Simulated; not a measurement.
`O[CH2][In]([F])[F]` + `C#[C][ZnH]` → `C#[C][In]([F])[F]` + `O[CH2][ZnH]`  (redistribution)

Gas-phase electronic energies from the program, PBE0-D4/def2-TZVP geometries. CCSD(T)/CBS adds triple-zeta CCSD(T) − MP2 to the extrapolated MP2 energy (def2 sets, frozen cores). DFT in def2-TZVPP. B3LYP here is the variant with VWN-RPA as its local correlation; programs differ in this. Elements past krypton have def2 core potentials. For In outer-core shells are correlated without core-valence functions, which leaves a few kJ/mol of doubt a bond. Scalar relativity is left out up to krypton. Each species was taken in one conformer, which may not be the lowest.

`O[CH2][In]([F])[F]`:

```xyz
8

O     0.313   -1.398    0.792
C     0.819   -0.578   -0.208
In   -0.373    1.236   -0.169
F    -2.050    0.384    0.456
F    -0.644    3.133   -0.384
H    -0.651   -1.419    0.734
H     0.721   -0.993   -1.217
H     1.866   -0.365   -0.003
```

`C#[C][ZnH]`:

```xyz
5

C     0.020    1.404   -0.706
C     0.008    0.323   -0.162
Zn   -0.018   -1.359    0.684
H     0.031    2.356   -1.186
H    -0.041   -2.724    1.370
```

`C#[C][In]([F])[F]`:

```xyz
6

C    -1.132   -1.596    0.500
C    -0.456   -0.644    0.201
In    0.687    0.969   -0.303
F     0.024    2.639   -1.001
F     2.607    1.072   -0.160
H    -1.731   -2.439    0.764
```

`O[CH2][ZnH]`:

```xyz
7

O     1.457    0.225   -0.314
C     0.043    0.368   -0.500
Zn   -1.005   -0.364    1.006
H     1.678   -0.705   -0.386
H    -0.266   -0.026   -1.477
H    -0.137    1.446   -0.549
H    -1.770   -0.945    2.219
```

| species | B3LYP-D4 energy (Eh) |
| --- | --- |
| `O[CH2][In]([F])[F]` | -505.21900 |
| `C#[C][ZnH]` | -1856.82051 |
| `C#[C][In]([F])[F]` | -466.81618 |
| `O[CH2][ZnH]` | -1895.19971 |

Problem. Work out ΔE.

Solution. ΔE = (-466.81618) + (-1895.19971) − (-505.21900) − (-1856.82051) = 0.02362 Eh = +0.64 eV. CCSD(T)/CBS gives +0.53 eV.

Largest T1 diagnostic among the species: 0.017.

From r2SCAN to r2SCAN0 (25 % exact exchange), in def2-TZVPP and without D4, ΔE moves by −0.06 eV. In def2-TZVPP, CCSD(T) changes the Hartree–Fock value by +0.10 eV (the triples alone add +0.03 eV) and MP2 by +0.13 eV.

Wall-clock times of runs on species here (5 to 8 atoms): PBE0-D4/def2-TZVPP single point (4 runs), 1.4 to 3.4 s each on 2 to 4 threads; B3LYP-D4/def2-TZVPP single point (4 runs), 1.9 to 5 s each on 2 to 4 threads; CCSD(T)/def2-TZVPP single point (2 runs), 11 to 83 s each on 2 to 4 threads, plus one NVIDIA H100 GPU for one of the runs; PBE0-D4/def2-TZVP vibrational analysis (3 runs), 64 to 85 s each on 2 to 4 threads, plus one NVIDIA H100 GPU for one of the runs. They ran on various AMD EPYC, Arm Neoverse and Intel Xeon processors. The hosts and some GPUs were shared, so the times are rough. The program was a development build.
